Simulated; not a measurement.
The structure below was handed to an optimiser as a first guess. [HO2]− (intended: bonds O1–O2, O2–H3), every atom displaced at random, sigma 0.10 A.

```xyz
3

O      1.0502    -0.2537     0.1195
O     -0.3177     0.5084     0.0138
H     -0.7325    -0.2548    -0.1334
```
Charge -1, spin multiplicity 1.

Calculation: frozen-core CCSD(T)/def2-TZVPD, restricted.

After 7 energy evaluations the energy has fallen by 5.78 kcal/mol and the intended bonds are there. The end point (Cs): minimum.

Final geometry:
Bond lengths (Å): O1–O2 1.526, O2–H3 0.966; angles (°): O1–O2–H3 98.0.

The T1 diagnostic is 0.024, a warning sign for a single-reference method. Bonds are judged by distance (1.2 times the sum of covalent radii, 1.32 for bridging hydrogen, 1.5 where pieces are held stiffly; atoms across a flat four-ring of two O, N, S or halogen bridges, and doubly bridged s-block atoms, are not joined).
